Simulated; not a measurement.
Results of a calculation; reference values are marked as such.
The einsteinium ion Es23+, configuration [Kr] 4d10 4f14 5s2 5p5.75 5d8.25 (fractional occupations, a model configuration).

Code: a radial shooting solver on a logarithmic mesh with Libxc functionals. Model: scalar-relativistic Kohn-Sham, LDA (Slater exchange, Perdew-Wang correlation), spin-unpolarised, spherical densities, finite nucleus; Fermi nuclear charge, rms radius 5.85 fm (estimated from 0.836 A^(1/3) + 0.57 fm).

Energy parts (Ry):
| part | energy |
|---|---|
| total | -67180.2409 |
| kinetic | 81685.0109 |
| electron-nucleus | -169386.1822 |
| Hartree | 21523.0453 |
| exchange-correlation | -1002.1150 |

Orbitals (lengths in bohr, moments of r in powers of bohr):
[
 {"orbital": "1s", "occ.": "2", "eigenvalue (Ry)": "-10249.24", "<1/r>": "140.7", "<r^4>": "1.315e-07"},
 {"orbital": "2s", "occ.": "2", "eigenvalue (Ry)": "-2005.801", "<1/r>": "33.23", "<r^4>": "0.00001732"},
 {"orbital": "2p", "occ.": "6", "eigenvalue (Ry)": "-1628.644", "<1/r>": "26.55", "<r^4>": "0.00001708"},
 {"orbital": "3s", "occ.": "2", "eigenvalue (Ry)": "-548.4794", "<1/r>": "12.16", "<r^4>": "0.0006082"},
 {"orbital": "3p", "occ.": "6", "eigenvalue (Ry)": "-445.4984", "<1/r>": "10.31", "<r^4>": "0.0007693"},
 {"orbital": "3d", "occ.": "10", "eigenvalue (Ry)": "-365.8799", "<1/r>": "9.477", "<r^4>": "0.0005999"},
 {"orbital": "4s", "occ.": "2", "eigenvalue (Ry)": "-174.7656", "<1/r>": "5.347", "<r^4>": "0.01173"},
 {"orbital": "4p", "occ.": "6", "eigenvalue (Ry)": "-141.0849", "<1/r>": "4.610", "<r^4>": "0.01685"},
 {"orbital": "4d", "occ.": "10", "eigenvalue (Ry)": "-110.7122", "<1/r>": "4.167", "<r^4>": "0.02047"},
 {"orbital": "4f", "occ.": "14", "eigenvalue (Ry)": "-79.91943", "<1/r>": "3.839", "<r^4>": "0.02029"},
 {"orbital": "5s", "occ.": "2", "eigenvalue (Ry)": "-69.16144", "<1/r>": "2.545", "<r^4>": "0.1705"},
 {"orbital": "5p", "occ.": "5.75", "eigenvalue (Ry)": "-57.73062", "<1/r>": "2.213", "<r^4>": "0.2615"},
 {"orbital": "5d", "occ.": "8.25", "eigenvalue (Ry)": "-46.50217", "<1/r>": "1.949", "<r^4>": "0.3950"},
 {"orbital": "6s", "occ.": "0", "eigenvalue (Ry)": "-36.04032", "<1/r>": "1.395", "<r^4>": "1.626"},
 {"orbital": "5f", "occ.": "0", "eigenvalue (Ry)": "-35.32984", "<1/r>": "1.676", "<r^4>": "0.6442"},
 {"orbital": "6p", "occ.": "0", "eigenvalue (Ry)": "-31.40989", "<1/r>": "1.246", "<r^4>": "2.412"},
 {"orbital": "6d", "occ.": "0", "eigenvalue (Ry)": "-26.54191", "<1/r>": "1.118", "<r^4>": "3.682"}
]

The highest occupied level is 5d at -632.69 eV. The density falls to 0.001 e/bohr^3 at r = 1.63 bohr.

The run behind this took 0.16 s of wall time on one thread (processor not recorded).
